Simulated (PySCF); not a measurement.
**Cf⁹²⁺ (californium, charge +92): Hartree-Fock from Schrödinger to Dirac-Coulomb**

Occupied: 1s1/2, 2s1/2, 2p1/2. Hartree-Fock calculated with PySCF 2.14 in an even-tempered Gaussian basis (18 s from 32 bohr⁻², ratio 2.3; 16 p from 38 bohr⁻², ratio 2.3), Gaussian nucleus throughout. NR is non-relativistic, sf-X2C the spin-free one-electron X2C Hamiltonian, X2C adds the bare one-electron spin-orbit term, X2C-SNSO screens it by Boettger's factors, DC is four-component Dirac-Coulomb, and the Gaunt term is added at first order (total energies over the DC spinors, levels after relaxing the spinors in that mean field). QED terms are absent. Levels marked empty are virtual spinors of this ion.

```csv
Hamiltonian,E (hartree),E − E(DC) (hartree),CPU seconds
X2C,-16722.0037,5.9157,0.85
X2C-SNSO,-16713.0190,14.9004,0.83
DC,-16727.9194,0.0000,37
DC+Gaunt,-16700.2082,27.7112,75
```

| level (eV) | X2C | X2C-SNSO | DC | DC+Gaunt |
| --- | --- | --- | --- | --- |
| 1s1/2 | -148018.7 | -148026.0 | -148220.1 | -147673.7 |
| 2s1/2 | -37005.7 | -37007.8 | -37040.7 | -36977.6 |
| 2p1/2 | -36666.6 | -36545.8 | -36592.1 | -36464.5 |
| 2p3/2 (empty) | -30460.1 | -30487.2 | -30495.1 | -30444.0 |
| 3s1/2 (empty) | -15315.5 | -15315.9 | -15324.5 | -15307.1 |

Weight of the small component: 1s1/2 0.148, 2s1/2 0.0370, 2p1/2 0.0369, 2p3/2 0.0308, 3s1/2 0.0151.

Koopmans' value for the highest occupied level at DC+Gaunt: 36464.5 eV, against an ionisation energy of 36500 ± 400 eV (theoretical estimate listed by NIST; NIST Atomic Spectra Database, ionization energies); the former lacks relaxation, correlation, QED and recoil.

The whole ladder took 120 s of wall time on 1 thread of AMD EPYC 7R43 64-Core Processor (shared host), launched as `OMP_NUM_THREADS=1 python relrun2.py TASK.json OUT` (a driver that calls PySCF for each Hamiltonian).
